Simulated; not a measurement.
Consider the ligand exchange at a Ge–C bond: `C=[CH][GeH]1[CH2][CH2]1` + H–F → `[F][GeH]1[CH2][CH2]1` + `C=C`.

Computed with an electronic-structure code on PBE0-D4/def2-TZVP structures; ΔE is electronic, products minus reactants. CCSD(T)/CBS is the MP2 limit (def2-TZVPP, def2-QZVPP) plus CCSD(T) − MP2 in def2-TZVPP, frozen cores. This one scheme is used for every species. For Ge outer-core shells are correlated without core-valence functions, which leaves a few kJ/mol of doubt a bond. Scalar relativity is left out up to krypton. One conformer a species, not always the lowest.

```
                  species  MP2/def2-TZVPP energy (Eh)
`C=[CH][GeH]1[CH2][CH2]1`                 -2232.40104
                      H–F                  -100.33585
   `[F][GeH]1[CH2][CH2]1`                 -2254.35107
                    `C=C`                   -78.40049
```

(1) Work out ΔE.

Largest T1 diagnostic among the species: 0.011.

Results:

(1) ΔE = (-2254.35107) + (-78.40049) − (-2232.40104) − (-100.33585) = -0.01467 Eh = -38.5 kJ/mol. CCSD(T)/CBS gives -43.7 kJ/mol.

The D4 term adds +10.5 kJ/mol with B3LYP and +6.1 kJ/mol with PBE0; it sums over pairs of atoms, weighted by their polarisabilities, and B3LYP, whose exchange is more repulsive, gets the larger term. In def2-TZVPP, CCSD(T) changes the Hartree–Fock value by +35.7 kJ/mol (the triples alone add +4.7 kJ/mol) and MP2 changes it by +43.3 kJ/mol.

B3LYP here is the variant with VWN-RPA as its local correlation; programs differ in this.

Wall times of runs on species here (2 to 13 atoms): PBE0-D4/def2-TZVPP single point (4 runs), 0.15 to 2.3 s each on 2 to 4 threads, plus one NVIDIA H100 GPU for one of the runs; MP2/def2-QZVPP single point (2 runs), 4.5 to 15 s each on 2 to 4 threads, plus one NVIDIA H100 GPU for one of the runs. They ran on AMD EPYC 7R13 or Intel Xeon 6975P-C (where recorded). Some hosts and some GPUs were shared, and the program was a development build.
